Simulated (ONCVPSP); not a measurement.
## Scattering properties, ONCV potential for molybdenum

* Element: Mo
* Generator: ONCVPSP 4.0.1
* Type: optimised norm-conserving Vanderbilt (ONCV)
* Functional: PBE
* Relativity: scalar-relativistic
* Frozen core: [Ar] 3d10
* Valence charge: 14
* Reference configuration: 4s2 4p6 4d5 5s1
* Partial waves: 4s+5s: rc 1.45 bohr, ncon 4, nbas 7, qcut 6.5 1/bohr, 3 projectors, debl 1.2 Ha; 4p: rc 1.95 bohr, ncon 3, nbas 7, qcut 8 1/bohr, 2 projectors, debl 1.2 Ha; 4d: rc 2.60 bohr, ncon 4, nbas 9, qcut 5.4 1/bohr, 1 projector
* Local potential: polynomial inside 1.05 bohr (lpopt 5, dvloc0 1 Ha)
* Core correction: Teter function, fcfact 2, rcfact 1.15

In the p channel the program set the typed energies aside and used -1.414, 0.250 Ha.

The phase is arctan(r·R′/R) of the radial function R(r), unwrapped; energies in Ha, scanned from -4 to 5 Ha. A pole is an energy at which the radial function vanishes at the test radius. The pseudo phase is shifted by a multiple of π to meet the all-electron one at the reference energy, and phase errors are pseudo minus all-electron; the curves can meet again beyond the range given. Levels narrower than the energy grid can be missing from the lists of poles.

```csv
channel,radius (bohr),reference energy (Ha),"poles, all-electron","poles, pseudo",unbroken range about the reference energy with phases within 0.05 rad,phase error 1 Ha above the reference energy (rad)
s,1.47,-0.15,-1.02,-1.02,the whole range,+0.000
p,1.98,-1.41,"-1.08, 4.96","-1.08, 4.81",the whole range,-0.000
d,2.64,-0.14,"0.11, 3.00","0.11, 3.72",below 0.7,+0.120
```

Phases in the p channel:

```tsv
E (Ha)	all-electron	pseudo
-3.98	1.312	1.312
-3.74	1.297	1.297
-3.50	1.278	1.278
-3.26	1.254	1.254
-3.02	1.223	1.223
-2.78	1.179	1.179
-2.54	1.114	1.114
-2.30	1.002	1.002
-2.06	0.760	0.760
-1.82	0.058	0.058
-1.58	-0.982	-0.982
-1.34	-1.392	-1.392
-1.10	-1.560	-1.560
-0.86	-1.658	-1.658
-0.62	-1.730	-1.730
-0.38	-1.793	-1.793
-0.14	-1.859	-1.859
0.10	-1.934	-1.934
0.34	-2.031	-2.031
0.58	-2.168	-2.168
0.82	-2.380	-2.380
1.06	-2.726	-2.727
1.30	-3.220	-3.222
1.54	-3.698	-3.701
1.78	-4.019	-4.021
2.02	-4.213	-4.215
2.26	-4.336	-4.339
2.50	-4.420	-4.423
2.74	-4.481	-4.483
2.98	-4.527	-4.530
3.22	-4.563	-4.566
3.46	-4.593	-4.597
3.70	-4.618	-4.622
3.94	-4.640	-4.645
4.18	-4.660	-4.665
4.42	-4.677	-4.684
4.66	-4.694	-4.701
4.90	-4.709	-4.718
```

Cost: the ONCVPSP run behind this took 3.2 s on one thread (processor not recorded).
